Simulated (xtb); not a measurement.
Ga(H)(OH)(OMe) (CH₅GaO₂), SMILES [O](C)[GaH][OH]. All values are semi-empirical tight-binding results from xtb (GFN2-xTB unless named), good for trends rather than for accurate numbers. Geometry optimised at GFN2-xTB. The structure was generated by enumeration; whether it is a known compound was not checked. One conformer was computed; it need not be the lowest.

For metal compounds this method's bond lengths and energies can be far off.

```json
{
  "point_group_as_xtb_finds_it": "Cs",
  "orbital_gap": "4.57 eV",
  "zero_point_energy": "36.1 kcal/mol",
  "G − E(el) at 298.15 K (modified RRHO)": "16.4 kcal/mol"
}
```
